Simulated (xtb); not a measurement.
C₄H₁₂GeO₄, charge +1, doublet, geometry from GFN2-xTB (a state made from the parent by changing its charge; the spin is typed, not shown lowest); xtb 6.7.1 with GFN2-xTB with ALPB(water).

A correct input:

xtb was given this input:
```
$ xtb mol.xyz --gfn 2 --chrg 1 --uhf 1 --alpb water --json

# file mol.xyz
21

C     -0.85513469    -2.39736386    -1.34500677
O     -0.61226248    -1.01230050    -1.27899882
Ge     0.00000000     0.00000000    -0.00000000
O     -0.49832765     1.63148180    -0.35410778
C     -1.67529819     2.15005364    -0.92644339
O     -0.62638986    -0.63133520     1.49816796
C     -0.19686169    -0.48524951     2.83080031
O      1.73697999     0.01215390     0.13493863
C      2.72729457     0.73255974    -0.55935016
H     -1.61711855    -2.53317681    -2.12196376
H     -1.20340163    -2.80920433    -0.39789743
H      0.04495039    -2.92536068    -1.68113069
H     -2.42274453     2.34399118    -0.14822409
H     -2.09095230     1.49980038    -1.69606725
H     -1.39922740     3.12031997    -1.35666995
H      0.88802427    -0.43010566     2.91968300
H     -0.66091135     0.39812667     3.28491209
H     -0.57847750    -1.36166073     3.36838703
H      3.03870549     0.18324283    -1.45555731
H      2.40632965     1.73950962    -0.82571832
H      3.59482344     0.77451758     0.11024668
```

It converges to -32.49007 Eh.

Edit:
```diff
-$ xtb mol.xyz --gfn 2 --chrg 1 --uhf 1 --alpb water --json
+$ xtb mol.xyz --gfn 2 --chrg 1 --uhf 2 --alpb water --json
```

Task: What happens when this is run?

Result: --uhf was given the multiplicity, not the number of unpaired electrons. The program accepts it and gives the same energy as the correct input, -32.49007 Eh, so here the slip does no harm.

Edit:
```diff
-$ xtb mol.xyz --gfn 2 --chrg 1 --uhf 1 --alpb water --json
+$ xtb mol.xyz --gfn 3 --chrg 1 --uhf 1 --alpb water --json
```

Task: Predict the outcome of the edited job.

Result: --gfn 3 names no method. The program accepts it and gives the same energy as the correct input, -32.49007 Eh, so here the slip does no harm.

Edit:
```diff
 # file mol.xyz
-21
+22
+C    -1.67529819    2.15005364   -0.92644339
```

Task: What happens when this is run?

Result: The line of atom 5 was pasted twice. The program stops before any SCF cycle: `-1- Found *very* short distance of  0.000E+00 for C5-C6`.

Edit:
```diff
-C     -1.67529819     2.15005364    -0.92644339
+C    -1,67529819    2.15005364   -0.92644339
```

Task: Predict the outcome of the edited job.

Result: A coordinate of atom 5 has a decimal comma. The run ends without an error, but with the wrong result: -32.07890 Eh against -32.49007 Eh for the correct input (258.0 kcal/mol). Signs: gap 3.66 eV in place of 5.69 eV; gradient norm 1.745 Eh/bohr in place of 0.012 Eh/bohr.
